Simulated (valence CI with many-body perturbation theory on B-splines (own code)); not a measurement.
# Hs⁷⁵⁺ in brief

Method: valence CI with perturbative core correlation (CI+MBPT): five valence electrons over a frozen Dirac-Fock core [Ar] 3d10, radial functions for each j: 9 s, 9 p, 8 d, 6 f, 3 g, 1 h, with the one-electron correlation potential Σ1, the two-electron term Σ2, the three-electron term Σ3, Breit, model QED; selected CI, second order for the rest (own B-spline code, finite nucleus).

No measured spectrum was set against this ion. As an estimate, large intervals hold to a few tenths of a per cent, small ones and those within an open d or f shell to about a per cent. Among the levels kept, up to 560 cm⁻¹ of a level comes from second order outside the variational space, and about a tenth of that is noise between levels of different J, which matters for small intervals.

Levels are named by their leading jj configuration (3d3/2^4 stands for four electrons in 3d with j = 3/2), which in mixed levels can hold well under half, so a name can repeat and another be missing.

Rates and lifetimes use the calculated energies. Strong lines usually hold to 10 to 20 %, long lifetimes can be off by a factor of two.

Q: What is the ground level?

A: (4s^2 4p1/2^2 4p3/2) J=3/2, composition 49 % 4s²4p³ ²P° + 28 % 4s²4p³ ²D° + 23 % 4s²4p³ ⁴S°, g = 1.327.

Q: Where does the other parity begin?

A: At (4s^2 4p1/2^2 4d3/2) J=3/2, 2279.3 × 10³ cm⁻¹.

Q: How well does LS coupling describe the low levels?

A: Among the lowest 20 levels the leading LS term, summed over configurations, holds 55 % on average. For single configurations the figures are 54 % in LS and 97 % in jj coupling. Terms mix most in the J = 5/2 level at 3531.7 × 10³ cm⁻¹, where the leading one holds 36 %.

Q: Among levels below 12342 × 10³ cm⁻¹, which E1 lines absorb most strongly from the ground level?

A: to (4s^2 4p1/2 4p3/2 4d3/2) J=5/2 at 1.160 nm, f = 0.935; to (4s^2 4p1/2 4p3/2 4d3/2) J=3/2 at 1.155 nm, f = 0.923; to (4s 4p1/2^2 4p3/2^2) J=3/2 at 1.261 nm, f = 0.387.

Q: What are the static dipole polarisabilities of the lowest levels?

A: (4s^2 4p1/2^2 4p3/2) J=3/2 0.00381 (tensor 0.00013) bohr³, of which the core gives 0.000322.

Q: Name the longest-lived excited levels whose lifetime is computed, and their main decay.

A: (4s^2 4p1/2 4p3/2 4d5/2) J=9/2 at 9565.5 × 10³ cm⁻¹ lives 1.04 ns, mostly by E2 to (4s^2 4p1/2^2 4d5/2) J=5/2; (4s^2 4p1/2 4p3/2^2) J=1/2 at 6246.6 × 10³ cm⁻¹ lives 389 ps, mostly by M1 to (4s^2 4p1/2^2 4p3/2) J=3/2; (4s^2 4p1/2 4p3/2^2) J=3/2 at 6082.2 × 10³ cm⁻¹ lives 262 ps, mostly by M1 to (4s^2 4p1/2^2 4p3/2) J=3/2.

Q: What is the ionisation energy?

A: 5977.5 eV; NIST lists 5980 ± 100 eV (theoretical).

Cost: the calculation behind this took 4.3 min of wall time on one thread of Arm Neoverse V1. The host was shared with other jobs, which can slow a run.
